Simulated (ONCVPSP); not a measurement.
## Varying the ONCV potential for uranium (U)

Base potential:

| Item | Value |
| --- | --- |
| Element | U (Z = 92) |
| Generator | ONCVPSP 4.0.1 |
| Type | optimised norm-conserving Vanderbilt (ONCV) |
| Functional | PBE |
| Relativity | scalar-relativistic |
| Frozen core | [Xe] 4f14 5d10 |
| Valence charge | 14 |
| Reference configuration | 5f3 6s2 6p6 6d1 7s2 |
| Partial waves | 6s+7s: rc 2.70 bohr, ncon 5, nbas 8, qcut 3.4 1/bohr, 2 projectors; 6p: rc 2.60 bohr, ncon 5, nbas 8, qcut 5 1/bohr, 2 projectors, debl 2.9 Ha; 6d: rc 2.60 bohr, ncon 4, nbas 7, qcut 4.3 1/bohr, 2 projectors, debl 0.4 Ha; 5f: rc 1.20 bohr, ncon 5, nbas 10, qcut 9.8 1/bohr, 1 projector |
| Local potential | polynomial inside 0.95 bohr (lpopt 5, dvloc0 4 Ha) |
| Core correction | Teter function, fcfact 4.25, rcfact 1.25 |

All-electron outer shells of the reference configuration (PBE, scalar-relativistic, ld1.x):

```csv
shell,level (eV),outermost node (bohr),outermost maximum (bohr)
5d,-98.98,0.43,0.80
6s,-47.86,0.78,1.35
6p,-23.24,0.89,1.61
7s,-4.23,1.75,3.50
5f,-3.34,0.44,1.05
6d,-2.33,1.07,2.41
```

Cutoffs, loose and tight: the cutoffs (Ha) at which the residual kinetic energy of the hardest occupied pseudo-wave falls to 1 and 0.1 mHa per electron. They do not see the model core or the augmentation charge, which bear on the density cutoff. Test errors are all-electron minus pseudo excitation energies from the reference, over the configurations 5f3 6s2 6p6 6d1 7s1; 5f3 6s2 6p6 6d1 7s0; 5f3 6s2 6p6 6d0 7s0; 5f3 6s2 6p6 6d0 7s2. A dash means not determined; rows that change the core or the reference have their own tests. The largest error is taken over the tests solved by every variant that gives reliable tests at all: 5f3 6s2 6p6 6d0 7s2; 5f3 6s2 6p6 6d1 7s0; 5f3 6s2 6p6 6d1 7s1.

A true bound ghost makes a file unfit for plane-wave use even where its test errors are small: the radial tests pick states by their node count and pass the ghost by.

| change | outcome | cutoff, loose | cutoff, tight | bound ghosts | GHOST(+) flags above zero | largest test error (meV) |
| --- | --- | --- | --- | --- | --- | --- |
| base | generated | 80 Ha | 268 Ha | s, p, d | none | -16 |
| d: rc 1.84 | generated | 80 Ha | 268 Ha | s, p, d | d | -15 |
| d: rc 2.4 | generated | 80 Ha | 268 Ha | s, p, d | none | -15 |
| d: rc 2.94 | generated | 80 Ha | 268 Ha | s, p, d | none | -16 |
| d: rc 3.18 | generated | 80 Ha | 268 Ha | s, p, d | none | -16 |
| d: rc 3.46 | generated | 80 Ha | 268 Ha | s, p, d | none | -15 |
| d: rc 3.72 | generated | 80 Ha | 268 Ha | s, p, d | none | -16 |

Question: What comes out with this change to the base: d: rc 2.1?

Answer: outcome: failed: oncvpsp: lschvkbb ERROR 3 2 100. Cause: the bound-state solver with the separable projectors failed.

Reading the sweep of the d radius (base included, trends over the rows without a ghost): Bound ghosts are found at 1.84, 2.4, 2.6, 2.94, 3.18, 3.46, 3.72 bohr. Every judged row has one, so this setting neither creates nor removes them. The generation fails at 2.1 bohr.

Run times: 8 timed runs behind this (1 unconverged or failed) lasted 1.5 to 4.7 s of wall time each (median 4.5 s), on one thread (processor not recorded).
